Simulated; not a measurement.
Harmonic frequencies (cm⁻¹) at PBE0-D4/def2-TZVP from the program: 61, 127, 202, 254, 329, 360, 431, 524, 580, 638, 766, 900, 929, 940, 951, 1034, 1041, 1134, 1205, 1209, 1352, 1393, 1416, 2232, 2242, 2258, 2540, 2657, 2984, 3816.

Each molecule was computed in one conformer, which needn't be the lowest.

**Question.** Which molecule is it?
A. `OCOB[SiH3]`
B. `CB(O)[SiH2]O`
C. `BOC(O)[SiH3]`
D. `C[SiH](O)BO`

**Answer.** C.

Wall-clock times of runs on species here: PBE0-D4/def2-TZVP vibrational analysis (4 runs), 2.2 to 2.8 min each. They ran on 4 threads of Arm Neoverse V1 or Arm Neoverse V2. Shared hosts; development build.
